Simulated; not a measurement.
Geometry optimisation, RKS LDA/def2-SVP.

Input file:

```yaml
crystal:
  periodic: [false, false, false]
  atoms:
    - { symbol: Al, position_ang: [0.021402, 0.662345, -0.439196] }
    - { symbol: F, position_ang: [-0.023035, 0.158866, 2.390756] }
    - { symbol: C, position_ang: [1.729339, -0.006329, -1.069936] }
    - { symbol: H, position_ang: [1.74396, -1.10771, -1.217871] }
    - { symbol: H, position_ang: [1.954178, 0.446664, -2.063871] }
    - { symbol: H, position_ang: [2.569169, 0.268034, -0.397249] }
    - { symbol: C, position_ang: [-1.705248, 0.023634, -1.049446] }
    - { symbol: H, position_ang: [-1.897959, -1.018127, -0.708367] }
    - { symbol: H, position_ang: [-2.542731, 0.657277, -0.688586] }
    - { symbol: H, position_ang: [-1.750367, -0.001755, -2.161779] }
    - { symbol: H, position_ang: [0.046953, 1.950167, 0.478368] }
    - { symbol: H, position_ang: [0.000139, 1.049835, 2.096875] }
basis:
  gaussian: { orbitals: def2-SVP }
hamiltonian:
  xc: lda
relax:
  f_tol: 0.03
  max_steps: 50
```

Run as:

```bash
$ dft run input.yaml --threads 2 --pin off --max-ram 3072MiB --backend cpu --events-out ev --progress --plain --runs-dir out
```

Where does it end, and by what steps?

It converged. The force dipped under the threshold on the way, but the program's further checks kept it going. After 19 steps the energy has fallen by 1.652 eV; H12 moved furthest, 1.29 Å. Parted: Al1–H11, F2–H12. Joined: Al1–F2, H11–H12.

```tsv
step	energy less start (eV)	largest force component (eV/Å)	accepted
0	0.0000	0.648	yes
1	-0.1944	0.450	yes
2	-0.3910	0.663	yes
3	-0.5933	0.619	yes
4	-0.6744	1.203	yes
5	-0.9123	0.877	yes
6	-1.2720	1.232	yes
7	-1.4611	1.745	yes
8	-1.5911	0.282	yes
9	-1.5900	0.641	no
10	-1.6333	0.109	yes
11	-1.6395	0.148	yes
12	-1.6426	0.047	yes
13	-1.6462	0.016	yes
14	-1.6474	0.128	yes
15	-1.6487	0.082	yes
16	-1.6503	0.058	yes
17	-1.6503	0.135	yes
18	-1.6512	0.079	yes
19	-1.6517	0.017	yes
```

```xyz
12
Properties=species:S:1:pos:R:3
Al 0.007 -0.059 0.014
F -0.002 -0.321 1.678
C 1.737 -0.076 -0.852
H 1.980 -1.092 -1.234
H 1.773 0.609 -1.727
H 2.549 0.211 -0.150
C -1.723 -0.027 -0.850
H -2.072 -1.064 -1.058
H -2.494 0.445 -0.203
H -1.708 0.509 -1.825
H 0.057 2.142 0.330
H 0.042 1.805 1.046
```

Whether the end is a true minimum wasn't checked by a vibrational analysis.

The run took 82 s on 2 threads of Intel(R) Xeon(R) Processor @ 2.50GHz (Skylake/Cascade Lake), on a shared host, peak memory 0.14 GiB.
